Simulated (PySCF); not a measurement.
Correlation energy of Bk⁸⁵⁺ (berkelium, charge +85)

Starting occupation: [Ne] 3s2. Calculation: PySCF 2.14, in an uncontracted even-tempered set (17 s from 13 bohr⁻², ratio 2.6; 15 p from 17 bohr⁻², ratio 2.6; 6 d from 17 bohr⁻², ratio 2.8; 4 f from 230 bohr⁻², ratio 2.8); X2C-1e with screened-nucleus spin-orbit coupling, Gaussian nucleus. Frozen: 1s2; 10 electrons correlated; the 50 highest virtual spinors left out.

MP2 pair energies summed by pair of shells (mhartree):

| pair | energy | share (%) |
| --- | --- | --- |
| 3s1/2-3s1/2 | -120.57 | 21.9 |
| 2p1/2-2p3/2 | -112.33 | 20.4 |
| 2p3/2-2p3/2 | -104.25 | 19.0 |
| 2p3/2-3s1/2 | -57.27 | 10.4 |
| 2p3/2-2s1/2 | -48.73 | 8.9 |
| 2p1/2-2s1/2 | -29.94 | 5.5 |
| 2p1/2-2p1/2 | -28.17 | 5.1 |
| 2p1/2-3s1/2 | -22.24 | 4.0 |
| 2s1/2-2s1/2 | -14.31 | 2.6 |
| 2s1/2-3s1/2 | -11.51 | 2.1 |

Total MP2 correlation energy: -549.32 mhartree.

The virtual space was cut to 56 spinors, which keep -476.58 of the -549.32 mhartree of MP2 correlation.

| level | correlation energy (mhartree) |
| --- | --- |
| CCSD | -514.24 |
| (T) | -0.52 |
| CCSD(T) | -514.76 |

Diagnostics: T1 = 5.0e-05, largest double amplitude 0.074.

Cost of the coupled-cluster step: about 24 core-seconds, for 10 occupied and 56 virtual spinors.

Iterations:

```
Init t2, MP2 energy = -0.476578469459369
CCSD nocc = 10, nmo = 66
Init t2, MP2 energy = -0.476578469459369
Init E_corr(GCCSD) = -0.476578469459369
cycle = 1  E_corr(GCCSD) = -0.501056507473118  dE = -0.024478038  norm(t1,t2) = 0.0163563
cycle = 2  E_corr(GCCSD) = -0.50935536856742  dE = -0.00829886109  norm(t1,t2) = 0.00608759
cycle = 3  E_corr(GCCSD) = -0.51424033037417  dE = -0.00488496181  norm(t1,t2) = 0.00227819
cycle = 4  E_corr(GCCSD) = -0.514235428366354  dE = 4.90200782e-06  norm(t1,t2) = 2.53294e-06
cycle = 5  E_corr(GCCSD) = -0.51423571478026  dE = -2.86413906e-07  norm(t1,t2) = 1.15719e-07
cycle = 6  E_corr(GCCSD) = -0.514235702615252  dE = 1.21650079e-08  norm(t1,t2) = 9.85688e-09
cycle = 7  E_corr(GCCSD) = -0.51423569901829  dE = 3.5969614e-09  norm(t1,t2) = 4.51168e-09
GCCSD converged
E(GCCSD) = -21594.2041892009  E_corr = -0.5142356990182904
```

The coupled-cluster values are those of the cut space; adding the MP2 remainder, -72.74 mhartree, estimates the full space.

At this charge the one-electron X2C treatment keeps the bare 1/r₁₂, with no two-electron picture change or Breit term. The effect here is smaller than on the frozen 1s shell.
